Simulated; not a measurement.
## Ligand exchange: C2H8OSi + SbH(SiH3)2 → C2H10OSi2 + SiH3(SbH2)

Species: C2H8OSi `CO[SiH2]C`, singlet; SbH(SiH3)2, singlet; C2H10OSi2 `CO[SiH](C)[SiH3]`, singlet; SiH3(SbH2), singlet. The partners trade H for SiH3: Si–H and Sb–SiH3 bonds give way to Si–SiH3 and Sb–H.

Shapes, held fixed at every level: PBE0-D4/def2-TZVP. Flexible molecules stand in one conformer, not always the lowest. Programs: an electronic-structure code. Electronic energies: no zero-point or thermal term.

Question: Estimate ΔE of this reaction.

Answer: The highest level, CCSD(T)/def2-TZVPP, gives ΔE = +42.9 kJ/mol; the levels span +41.7 to +54.1. The column of differences is taken from that level and isn't an error. No measured value is set beside it here. For atoms past krypton def2 sets carry core potentials with scalar relativity. Correlated rows may include outer-core shells of Sb, which these sets cover unevenly.

```
               level                    kind  ΔE (kJ/mol)  less CCSD(T)/def2-TZVPP
       HF/def2-TZVPP            Hartree–Fock        +45.9                     +3.0
r2SCAN-D4/def2-TZVPP                meta-GGA        +42.2                     -0.7
  PBE0-D4/def2-TZVPP           global hybrid        +41.7                     -1.2
  wB97M-V/def2-TZVPP  range-separated hybrid        +46.0                     +3.1
   B2PLYP/def2-TZVPP           double hybrid        +45.0                     +2.1
      MP2/def2-TZVPP     perturbation theory        +54.1                    +11.2
     CCSD/def2-TZVPP   coupled cluster or CI        +42.5                     -0.4
  CCSD(T)/def2-TZVPP   coupled cluster or CI        +42.9                      0.0
```

Run times: 23 timed runs behind this (inputs of 7 to 15 atoms) needed 2.2 s to 2.1 min of wall time each (median 6.5 s), on 2 to 4 threads of various AMD EPYC and Arm Neoverse processors (where recorded), plus one NVIDIA H100 GPU for 5 of the runs. Some hosts and some GPUs were shared, so the times are rough. The program was a development build.
